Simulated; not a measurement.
The numbers below are computed, except where a source is named.
All-electron atom: Pu20+ in [Xe] 4f14 5d6 (the NIST ground configuration).

Level of theory: scalar-relativistic Kohn-Sham, SCAN, spin-polarised, spherical densities, finite nucleus; open shells are filled with parallel spins first (spin-orbit coupling, left out, can overturn this in heavy ions); meta-GGA in the generalised Kohn-Sham scheme; Fermi nuclear charge, rms radius 5.8948 fm (a radial shooting solver on a logarithmic mesh with Libxc functionals).

Energy parts (eV):
total: -800520.64
kinetic: 949412.16
electron-nucleus: -2001016.39
Hartree: 264021.93
exchange-correlation: -12938.34

Orbitals (lengths in bohr, moments of r in powers of bohr; <r^-3> diverges for s and p1/2):
| orbital | occ. | eigenvalue (eV) | <r^-3> | <r^2> |
|---|---|---|---|---|
| 1s up | 1 | -122746.1 | - | 0.0002464 |
| 1s down | 1 | -122746.0 | - | 0.0002464 |
| 2s up | 1 | -23535.04 | - | 0.003666 |
| 2s down | 1 | -23534.26 | - | 0.003666 |
| 2p up | 3 | -19488.96 | 52110 | 0.003316 |
| 2p down | 3 | -19488.14 | 52110 | 0.003316 |
| 3s up | 1 | -6323.148 | - | 0.02345 |
| 3s down | 1 | -6322.758 | - | 0.02345 |
| 3p up | 3 | -5201.001 | 12770 | 0.02536 |
| 3p down | 3 | -5200.506 | 12770 | 0.02536 |
| 3d up | 5 | -4254.963 | 1388 | 0.02118 |
| 3d down | 5 | -4254.138 | 1388 | 0.02118 |
| 4s up | 1 | -1954.525 | - | 0.1073 |
| 4s down | 1 | -1953.167 | - | 0.1073 |
| 4p up | 3 | -1585.682 | 3419 | 0.1255 |
| 4p down | 3 | -1584.485 | 3416 | 0.1254 |
| 4d up | 5 | -1223.711 | 342.2 | 0.1362 |
| 4d down | 5 | -1222.260 | 342.1 | 0.1360 |
| 4f up | 7 | -846.3172 | 77.60 | 0.1322 |
| 4f down | 7 | -844.7291 | 77.74 | 0.1317 |
| 5s up | 1 | -751.0318 | - | 0.4341 |
| 5s down | 1 | -744.0241 | - | 0.4315 |
| 5p up | 3 | -629.6607 | 911.0 | 0.5280 |
| 5p down | 3 | -622.0233 | 918.6 | 0.5262 |
| 5d up | 5 | -499.3235 | 85.29 | 0.6492 |
| 5d down | 1 | -491.6906 | 85.53 | 0.6498 |

The highest occupied level is 5d down at -491.69 eV. For comparison, the ionisation energy in NIST's Atomic Spectra Database is 503 eV (theoretical). In exact Kohn-Sham theory the highest level is minus the ionisation energy; the functional's error, spin-orbit coupling or QED terms that a run lacks, the filling of open shells and the uncertainty of a tabulated value can all part the two. Spin moment in Bohr magnetons: 4. Summed over all electrons, <r^2> = 12.54 bohr^2, which gives a Langevin (diamagnetic) susceptibility term of -9.93 x 10^-6 cm^3/mol. The electron density at the nucleus is 8.021e+06 e/bohr^3 (large components only). The spin density at the nucleus is -76.2 e/bohr^3 (1s -5.3, 2s -6.8, 3s -0.3, 4s 48.8, 5s -112.6).

The calculation behind this took 0.27 s on one thread (processor not recorded).
